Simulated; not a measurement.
Reactions of CH5ClGeSe, SMILES `[CH3][GeH]([Cl])[SeH]`.

Computed with an electronic-structure code on PBE0-D4/def2-TZVP structures; ΔE is electronic, products minus reactants. CCSD(T)/CBS is the MP2 limit (def2-TZVPP, def2-QZVPP) plus CCSD(T) − MP2 in def2-TZVPP, frozen cores. This one scheme is used for every species. For Ge, Se outer-core shells are correlated without core-valence functions, which leaves a few kJ/mol of doubt a bond. Scalar relativity is left out up to krypton. Each species was taken in one conformer, which may not be the lowest.

Problem. Order these by ΔE at CCSD(T)/CBS, lowest first. (Estimate.)
A. `[CH3][GeH]([Cl])[SeH]` + `O[SiH](O)F` → `O[Si](O)(F)[SeH]` + `[CH3][GeH2][Cl]`
B. `[CH3][GeH]([Cl])[SeH]` + `C=C(C)O` → `C/C(O)=C\[SeH]` + `[CH3][GeH2][Cl]`
C. `[CH3][GeH]([Cl])[SeH]` + NH₃ → `[CH3][GeH]([NH2])[Cl]` + H₂Se

Solution. A (+8.6 kJ/mol), C (+46.0 kJ/mol), B (+115.8 kJ/mol).

Largest T1 diagnostic: 0.012, for `C=C(C)O`.

Wall-clock times of runs on species here: PBE0-D4/def2-TZVP vibrational analysis (8 runs), 4.5 s to 2.9 min each. They ran on 2 to 4 threads of AMD EPYC 7R13 or Arm Neoverse V1 (where recorded). Some shared hosts; development build.
